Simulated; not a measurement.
Reactions of CH$_{9}$NO$_{2}$Si$_{2}$ (`C[SiH](O)N[SiH2]O`).

Computed with an electronic-structure code on PBE0-D4/def2-TZVP structures; ΔE is electronic, products minus reactants. CBS: MP2 limit from def2 TZ/QZ plus the TZ coupled-cluster correction, frozen cores. This one scheme is used for every species. DFT in def2-TZVPP. B3LYP here is the variant with VWN-RPA as its local correlation; programs differ in this. One conformer a species, not always the lowest.

```csv
reaction,HF/CBS(def2) (eV),ωB97X-V (eV),B3LYP-D4 (eV),r2SCAN-D4 (eV),CCSD(T)/CBS(def2) (eV)
`C[SiH](O)N[SiH2]O` → `C[SiH](N)O` + `O[SiH]`,2.69,2.83,2.68,2.90,2.75
`C[SiH](O)N[SiH2]O` + `O[Si](O)(O)S` → `O[SiH2]S[Si](O)(O)O` + `C[SiH](N)O`,0.18,0.00,-0.01,-0.06,-0.01
`C[SiH](O)N[SiH2]O` + H₂O → `O[SiH2]N[SiH](O)O` + CH₄,-1.40,-1.25,-1.28,-1.28,-1.22
`C[SiH](O)N[SiH2]O` → `CO[SiH2]N[SiH2]O`,0.99,1.07,1.05,1.15,1.14
`C[SiH](O)N[SiH2]O` → `CN[SiH2]O` + `O[SiH]`,3.53,3.71,3.56,3.86,3.68
`C[SiH](O)N[SiH2]O` + `O[SiH]1C=C1` → `O[SiH2]O[SiH]1C=C1` + `C[SiH](N)O`,-0.63,-0.43,-0.46,-0.43,-0.45
```

Largest T1 diagnostic: 0.016, for `O[SiH]`.

Wall times of runs on species here: PBE0-D4/def2-TZVP vibrational analysis (7 runs), 0.8 s to 3.1 min each. They ran on 2 to 4 threads of Arm Neoverse V1 or Arm Neoverse V2 (where recorded). Some shared hosts; development build.
